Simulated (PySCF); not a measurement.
Method: B3LYP-D3(BJ)/def2-TZVP // r2SCAN-D4/def2-SVP (PySCF). All species are isolated molecules in the gas phase. One relaxed conformer stands for a flexible species; it need not be the lowest. B3LYP has the VWN-RPA correlation part, as in Gaussian. 

Reference species: [W(NH2)2(CH3)4] (neutral, multiplicity 1).

The HOMO comes out as -6.62 eV and the coordination number comes out as 6.

Changed species: [W(NH2)4(CH3)2] (2 of 6 NH2 replaced by CH3; the reference has 4 of 6 NH2 replaced by CH3).

Problem. Give the shifts of the HOMO and coordination number.

Solution. the HOMO rises by 0.48 eV, to -6.14 eV; the coordination number stays essentially unchanged.
